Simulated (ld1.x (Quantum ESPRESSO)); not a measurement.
## Building the RRKJ potential for lithium (PBE, non-relativistic).

Input for ld1.x (Quantum ESPRESSO) 7.5:

```
&input
   title='Li', zed=3., rel=0, dft='PBE', iswitch=3,
   config='[He] 2s1 2p0 3d-2',
   nld=3, rlderiv=4.55, eminld=-6.0, emaxld=5.0, deld=0.02
 /
 &inputp
   pseudotype=2, tm=.false., rho0=0.01, lloc=0,
   nlcc=.false.,
   file_pseudopw='Li.UPF', file_wfcaegen='ae.wfc', file_wfcncgen='nc.wfc', file_beta='beta', file_chi='chi'
 /
3
2P  2  1   0.00   0.00  4.20  4.20  0.0
3D  3  2  -2.00   0.15  3.20  3.20  0.0
1S  1  0   2.00   0.00  0.70  0.70  0.0
 &test
   configts(1)='1s2 2s1 2p0'
 /
```

Command:

```bash
ld1.x < Li.in > Li.out
```

Output (shortened: banner, matrices, multipoles, cross overlaps and the repeated all-electron block are left out):

```
Program LD1 v.7.5
     --------------------------- All-electron run ----------------------------

     Li

     atomic number is  3.00
     dft =PBE   lsd =0 sic =0 latt =0  beta=0.20 tr2=1.0E-14
     Exchange-correlation= PBE
                           (   1   4   3   4   0   0   0)
     mesh =1017 r(mesh) =  99.62247 a.u. xmin = -7.00 dx = 0.01250
     1 Ry =  13.60569312 eV

     n l     nl                  e(Ry)          e(Ha)          e(eV)
     1 0     1S 1( 2.00)        -3.8109        -1.9055       -51.8502
     2 0     2S 1( 1.00)        -0.2112        -0.1056        -2.8740
     2 1     2P 1( 0.00)        -0.0801        -0.0401        -1.0902

     final scf error:  6.5E-15 reached in  30 iterations

     Etot =     -14.902896 Ry,      -7.451448 Ha,    -202.764226 eV

     Ekin =      14.803746 Ry,       7.401873 Ha,     201.415221 eV
     Encl =     -34.196406 Ry,     -17.098203 Ha,    -465.265811 eV
     Eh   =       8.063386 Ry,       4.031693 Ha,     109.707954 eV
     Exc  =      -3.573621 Ry,      -1.786810 Ha,     -48.621590 eV

     normalization and overlap integrals

     s(1S/1S) =  1.000000  <r> =   0.5820  <r2> =    0.4658  r(max) =   0.3593
     s(2S/2S) =  1.000000  <r> =   3.9075  <r2> =   18.2033  r(max) =   3.1233
     s(2P/2P) =  1.000000  <r> =   5.0406  <r2> =   31.4558  r(max) =   3.8148

     ------------------------ End of All-electron run ------------------------

     --------------------- Generating NC pseudopotential ---------------------

      Generating local pot.: lloc=0, matching radius rcloc =   0.7000

      Wfc   2P  rcut= 4.164  Estimated cut-off energy=       10.05 Ry
      This function has    0 nodes for 0 < r <    4.164

      Wfc   3D  rcut= 3.163  Estimated cut-off energy=       22.19 Ry
      This function has    0 nodes for 0 < r <    3.163

     ------------------- End of pseudopotential generation -------------------

     Computing logarithmic derivative in   4.57294
     Message from routine compute phi:
     negative determinant

      ld=  -0.063180 f2ae  0.104768 faenor  0.437812
     Computing logarithmic derivative in   4.57294
     Computing the partial wave expansion
       no projector for channel:   0
     R is outside the sphere for l=    1 j= 0.00
     R is outside the sphere for l=    2 j= 0.00

     ---------------------- Testing the pseudopotential ----------------------

     Li

     atomic number is  3.00   valence charge is  3.00
     dft =PBE   lsd =0 sic =0 latt =0  beta=0.20 tr2=1.0E-14
     mesh =1017 r(mesh) =  99.62247 xmin = -7.00 dx = 0.01250

     n l     nl             e AE (Ry)        e PS (Ry)    De AE-PS (Ry)
     1 0     1S   1( 2.00)       -3.81092       -3.81092       -0.00000
     2 0     2S   1( 1.00)       -0.21124       -0.21032       -0.00091
     2 1     2P   1( 0.00)       -0.08013       -0.08013       -0.00000

     eps = 4.3E-15  iter = 20

     Etot =     -14.902896 Ry,      -7.451448 Ha,    -202.764226 eV
     Etotps =   -14.810115 Ry,      -7.405058 Ha,    -201.501885 eV

     Ekin =      13.388026 Ry,       6.694013 Ha,     182.153375 eV
     Encl =     -32.651055 Ry,     -16.325528 Ha,    -444.240236 eV
     Ehrt =       7.959088 Ry,       3.979544 Ha,     108.288905 eV
     Ecxc =      -3.506174 Ry,      -1.753087 Ha,     -47.703929 eV

     ---------------------- End of pseudopotential test ----------------------
```

Generation and configuration tests took about 0.5 s on one core of a shared server CPU.

Transferability test of the new file with ld1.x, input:

```
&input
   title='Li', zed=3., rel=0, dft='PBE', iswitch=2,
   config='[He] 2s1 2p0 3d-2'
 /
 &test
   file_pseudo='Li.UPF', nconf=5,
   configts(1)='1s2 2s1 2p0',
   configts(2)='1s2 2s0 2p0',
   configts(3)='1s2 2s0.5 2p0',
   configts(4)='1s2 2s0 2p1',
   configts(5)='1s1 2s1 2p0'
 /
```

```bash
ld1.x < Li.test.in > Li.test.out
```

Pseudopotential blocks of its output, shortened (energy terms left out; the distinct warnings before each block abridged to one line each):

```
     ---------------------- Testing the pseudopotential ----------------------

     n l     nl             e AE (Ry)        e PS (Ry)    De AE-PS (Ry)
     1 0     1S   1( 2.00)       -3.81092       -3.81092       -0.00000
     2 0     2S   1( 1.00)       -0.21124       -0.21032       -0.00091
     2 1     2P   1( 0.00)       -0.08013       -0.08013        0.00000

     eps = 3.8E-15  iter = 19

     Etot =     -14.902896 Ry,      -7.451448 Ha,    -202.764226 eV
     Etotps =   -14.810116 Ry,      -7.405058 Ha,    -201.501888 eV

     ---------------------- End of pseudopotential test ----------------------

          Warning: n=2, l=1 expected 0 nodes, found 1
     ---------------------- Testing the pseudopotential ----------------------

     n l     nl             e AE (Ry)        e PS (Ry)    De AE-PS (Ry)
     1 0     1S   1( 2.00)       -4.44001       -4.43685       -0.00315
     2 0     2S   1( 0.00)       -0.49916       -0.49640       -0.00276
     2 1     2P   1( 0.00)       -0.34904       -0.41168        0.06264  !

     eps = 8.4E-16  iter = 17

     Etot =     -14.513627 Ry,      -7.256813 Ha,    -197.467953 eV
     Etotps =   -14.422426 Ry,      -7.211213 Ha,    -196.227098 eV
     dEtot_ae =       0.389269 Ry
     dEtot_ps =       0.387690 Ry,   Delta E=       0.001579 Ry

     ---------------------- End of pseudopotential test ----------------------

          ---------------------- Testing the pseudopotential ----------------------

     n l     nl             e AE (Ry)        e PS (Ry)    De AE-PS (Ry)
     1 0     1S   1( 2.00)       -4.09784       -4.09663       -0.00121
     2 0     2S   1( 0.50)       -0.39268       -0.39118       -0.00150
     2 1     2P   1( 0.00)       -0.24583       -0.24489       -0.00095

     eps = 6.0E-15  iter = 14

     Etot =     -14.752332 Ry,      -7.376166 Ha,    -200.715703 eV
     Etotps =   -14.660147 Ry,      -7.330073 Ha,    -199.461458 eV
     dEtot_ae =       0.150564 Ry
     dEtot_ps =       0.149969 Ry,   Delta E=       0.000595 Ry

     ---------------------- End of pseudopotential test ----------------------

          ---------------------- Testing the pseudopotential ----------------------

     n l     nl             e AE (Ry)        e PS (Ry)    De AE-PS (Ry)
     1 0     1S   1( 2.00)       -3.92148       -3.91912       -0.00236
     2 0     2S   1( 0.00)       -0.24597       -0.24472       -0.00124
     2 1     2P   1( 1.00)       -0.11492       -0.11440       -0.00052

     eps = 2.8E-15  iter = 16

     Etot =     -14.771576 Ry,      -7.385788 Ha,    -200.977529 eV
     Etotps =   -14.679335 Ry,      -7.339668 Ha,    -199.722531 eV
     dEtot_ae =       0.131320 Ry
     dEtot_ps =       0.130780 Ry,   Delta E=       0.000540 Ry

     ---------------------- End of pseudopotential test ----------------------

          ---------------------- Testing the pseudopotential ----------------------

     n l     nl             e AE (Ry)        e PS (Ry)    De AE-PS (Ry)
     1 0     1S   1( 1.00)       -6.31887       -6.29567       -0.02320  !
     2 0     2S   1( 1.00)       -0.91133       -0.90488       -0.00644  !
     2 1     2P   1( 0.00)       -0.74329       -0.74329        0.00000

     eps = 5.7E-15  iter = 21

     Etot =      -9.875475 Ry,      -4.937738 Ha,    -134.362684 eV
     Etotps =    -9.791325 Ry,      -4.895662 Ha,    -133.217759 eV
     dEtot_ae =       5.027421 Ry
     dEtot_ps =       5.018791 Ry,   Delta E=       0.008630 Ry

     ---------------------- End of pseudopotential test ----------------------
```
